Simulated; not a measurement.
Program: an electronic-structure code.

Input:

```yaml
crystal:
  periodic: [false, false, false]
  atoms:
    - { symbol: Si, position_ang: [-0.179674, -0.008251, 0.070312] }
    - { symbol: Si, position_ang: [0.171241, 0.019639, 2.318649] }
    - { symbol: H, position_ang: [-1.093494, -0.175601, 2.988179] }
    - { symbol: H, position_ang: [1.060538, -1.06532, 2.661925] }
    - { symbol: H, position_ang: [0.752035, 1.277366, 2.722442] }
    - { symbol: Cl, position_ang: [1.677291, 0.387601, -0.888177] }
    - { symbol: Cl, position_ang: [-1.456404, 1.622294, -0.413318] }
    - { symbol: Si, position_ang: [-1.060667, -1.889395, -0.858955] }
    - { symbol: H, position_ang: [-2.333475, -2.162569, -0.232087] }
    - { symbol: H, position_ang: [-1.24062, -1.713865, -2.28062] }
    - { symbol: H, position_ang: [-0.162971, -2.993698, -0.609051] }
basis:
  gaussian: { orbitals: STO-3G }
hamiltonian:
  xc: b3lyp
  dispersion: d4
md:
  timestep: 2.0
  n_steps: 25
  ensemble: nve
  temperature: 700.0
  initial_velocities: maxwell_boltzmann
  seed: 702326
  friction: 0.01
```

Command:

```bash
$ dft run input.yaml --threads 1 --pin off --max-ram 2048MiB --backend cpu --events-out ev --progress --plain --runs-dir out
```

Task: What does the program answer?

Result: The program refused the input.

```
Error: invalid value for `md.friction`: only applies to ensemble: nvt_langevin or npt_langevin — drop it or switch ensemble
```

The B3LYP-D4/STO-3G dynamics run behind this (11 atoms in its input) lasted 0.02 s of wall time on one thread of Intel Xeon Platinum 8488C (Sapphire Rapids). The host was shared, and the program was a development build.
